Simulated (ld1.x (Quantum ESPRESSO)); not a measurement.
PBEsol PAW dataset for gold, scalar-relativistic all-electron reference.

- Element: gold (Au)
- Generator: ld1.x (Quantum ESPRESSO) 7.5
- Type: PAW
- Functional: PBEsol
- Relativity: scalar-relativistic
- Frozen core: [Kr] 4d10 4f14 5s2
- Valence charge: 17
- Reference configuration: 5p6 5d9.5 6s0 6p0 (charge +1.5)
- Partial waves: 6s (bound, empty): rcut 1.35, rcutus 1.90 bohr; 6s channel at 2.9 Ry: rcut 1.35, rcutus 1.90 bohr; 5p (bound): rcut 1.70, rcutus 2.20 bohr; 6p (bound, empty): rcut 1.70, rcutus 2.20 bohr; 5d (bound): rcut 1.85, rcutus 2.15 bohr; 5d channel at -0.1 Ry: rcut 1.85, rcutus 2.15 bohr; 5f channel at -0.1 Ry: rcut 2.05, rcutus 2.25 bohr; 5f channel at 1.85 Ry: rcut 2.05, rcutus 2.25 bohr
- Local potential: all-electron potential smoothed inside 2.05 bohr (lloc = -1)
- Core correction: Bessel-smoothed model core inside 1.90 bohr
- Augmentation charge: BESSEL, radius 1.25 bohr

Calculated quality:

```
Configuration tests                       : 3 of 7 tests not solved or not reliable; not counted: 5p6 5d10 6s1 6p0 (solver errors, printed error -3.6 eV); 5p6 5d9 6s2 6p0 (solver errors, printed error -15.6 eV); 5p6 5d9 6s1 6p0 (solver errors, printed error -4.1 eV)
Lowest eigenvalue of the overlap operator : -0.61 (s channel); it is negative, so in a basis up to 400 Ry S is not positive definite and the file is unfit for use
```

The ghost test of this file was not conclusive. Its overlap operator is not positive definite in a basis up to 400 Ry (lowest eigenvalue s -0.61), so the file is unfit for use: the generalised eigenproblem breaks down once the basis is large enough, and its test numbers describe a broken file.

Generation and tests took about 3.1 s on one core of a shared server CPU.
